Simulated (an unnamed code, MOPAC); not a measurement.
[C2H5Sn(O)HCO2]6 drum, neutral singlet in the gas phase. In the def2 sets core potentials replace the inner electrons of Sn.

Cartesian coordinates (Å):
```xyz
78

Sn     2.3665    -0.1749     1.2545
O      1.1148     1.5321     0.9124
Sn    -0.9977     1.8024     1.1155
O     -1.8409    -0.1521     0.8860
Sn    -1.0228    -2.1037     1.2211
O      1.0945    -1.8776     1.0182
O      2.1292    -0.2347    -0.8609
Sn     1.3122     1.7152    -1.1971
O     -0.8097     1.5018    -0.9826
Sn    -2.0719    -0.2079    -1.2271
O     -0.8182    -1.9123    -0.8893
Sn     1.2914    -2.1898    -1.0850
O      4.0899     1.2144     0.9189
O      3.3921     2.4619    -0.8644
C      4.2156     2.1023     0.0263
H      5.1959     2.6476     0.0236
O      0.9526     3.9093    -0.9497
O     -0.5888     3.9708     0.7370
C      0.1863     4.4826    -0.1221
H      0.1955     5.6039    -0.1547
O     -3.0699     2.5603     0.7304
O     -3.7752     1.2182    -0.9804
C     -3.8949     2.1560    -0.1396
H     -4.8717     2.7070    -0.1703
O     -3.7861    -1.6113    -0.9323
O     -3.0917    -2.8729     0.8422
C     -3.9072    -2.5169    -0.0571
H     -4.8760    -3.0820    -0.0807
O     -0.6423    -4.2935     0.9941
O      0.8850    -4.3583    -0.7044
C      0.1197    -4.8690     0.1643
H      0.1162    -5.9901     0.2039
O      3.3596    -2.9488    -0.6819
O      4.0581    -1.6172     1.0389
C      4.1771    -2.5577     0.2008
H      5.1434    -3.1253     0.2489
C      2.5348    -0.0558     3.4109
C      2.9099     1.3338     3.9126
H      3.2802    -0.8304     3.6793
H      1.5467    -0.3944     3.7868
H      2.9386     1.3606     5.0229
H      3.9061     1.6416     3.5391
H      2.1851     2.1026     3.5750
C     -1.1877     2.0508     3.2617
C     -1.7325     3.4109     3.6851
H     -0.1706     1.8565     3.6590
H     -1.8454     1.2141     3.5729
H     -1.8241     3.4696     4.7909
H     -1.0738     4.2371     3.3536
H     -2.7346     3.5970     3.2507
C     -1.2464    -2.2077     3.3732
C     -2.6481    -1.8493     3.8523
H     -0.4707    -1.5184     3.7677
H     -0.9470    -3.2409     3.6394
H     -2.7044    -1.8656     4.9620
H     -2.9514    -0.8372     3.5136
H     -3.4019    -2.5612     3.4621
C      1.4512     1.8467    -3.3546
C      0.4437     2.8092    -3.9701
H      1.3180     0.8028    -3.7060
H      2.5028     2.1359    -3.5481
H      0.5291     2.8194    -5.0778
H     -0.5980     2.5294    -3.7156
H      0.6024     3.8436    -3.6084
C     -2.1986    -0.3022    -3.3878
C     -3.1323     0.7249    -4.0162
H     -2.5040    -1.3465    -3.5977
H     -1.1485    -0.1815    -3.7266
H     -3.1339     0.6312    -5.1232
H     -4.1743     0.6001    -3.6636
H     -2.8287     1.7626    -3.7719
C      1.4736    -2.4643    -3.2288
C      2.1753    -3.7567    -3.6330
H      2.0170    -1.5614    -3.5746
H      0.4311    -2.4085    -3.6033
H      2.2409    -3.8388    -4.7391
H      3.2043    -3.8024    -3.2260
H      1.6352    -4.6470    -3.2561
```
Charge 0, multiplicity 1.

All levels are single points at this geometry (PBE-D3(BJ)/def2-SVP); Pople sets use spherical d functions. Orbital energies aren't observables, and empty levels follow the basis.

AM1 in MOPAC gives gap (eV) = 8.66.

Question: Estimate the gap (eV) from each of these levels: CAM-B3LYP-D3(BJ)/def2-SVP in the unnamed code; PBE-D3(BJ)/def2-SVP in the unnamed code; PM3 in MOPAC; PM6 in MOPAC; PM7 in MOPAC.

Answer: 
```tsv
level	gap (eV)
CAM-B3LYP-D3(BJ)/def2-SVP in the unnamed code	8.17
PBE-D3(BJ)/def2-SVP in the unnamed code	3.88
PM3 in MOPAC	8.11
PM6 in MOPAC	8.12
PM7 in MOPAC	9.21
```
